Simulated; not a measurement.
Ideal-gas functions of `F[C]1=C[CH2][Zn]1` at 500 K and 1 bar, from a frequency run at PBE0-D4/def2-TZVP.

Molar mass 123.44 g/mol, point group Cs (symmetry number 1), electronic degeneracy 1, moments of inertia 80.34, 186.117, 263.23 u Å². Harmonic wavenumbers (cm⁻¹, unscaled): 242, 272, 365, 375, 493, 637, 653, 765, 918, 1035, 1079, 1169, 1186, 1454, 1587, 3094, 3105, 3154.

Use S(trans) = R[1.5 ln M + 2.5 ln T − 1.1517]; rotational temperatures θ = 24.2544 K / I; S(rot) = R[ln(√π/σ · √(T³/θAθBθC)) + 1.5]; for each mode x = 1.438777 ν̃/T, S = R[x/(eˣ − 1) − ln(1 − e⁻ˣ)] and H = RT x/(eˣ − 1); 1 cm⁻¹ = 0.0119627 kJ/mol; R = 8.31446 J/(mol·K).

Q: By hand: the entropy, in J/(mol·K).

A: Translation 179.7. Rotation: θ = 0.3019, 0.1303, 0.0921 K, giving 118.1. Vibration, mode by mode: 11.49, 10.56, 8.28, 8.07, 6.07, 4.35, 4.19, 3.25, 2.30, 1.76, 1.59, 1.30, 1.25, 0.67, 0.49, 0.01, 0.01, 0.01, in all 65.6. Electronic 0.0. Sum 363.4 J/(mol·K).

Q: By hand: H − E and G − E in kJ/mol, counted from the electronic energy.

A: Zero-point energy ½ × 21583 × 0.0119627 = 129.1; thermal vibration 19.7; translation, rotation and pV give 4 RT = 16.6. H − E = 165.4 kJ/mol, and G − E = 165.4 − 500 × 363.4/1000 = -16.3 kJ/mol.

Vibration gives 18 % of the entropy.

Wall times of runs on this molecule (8 atoms): PBE0-D4/def2-TZVP relaxation, 12 s; PBE0-D4/def2-TZVP vibrational analysis, 61 s. They ran on 4 threads of Intel Xeon 6975P-C. The hosts were shared, so the times are rough. The program was a development build.
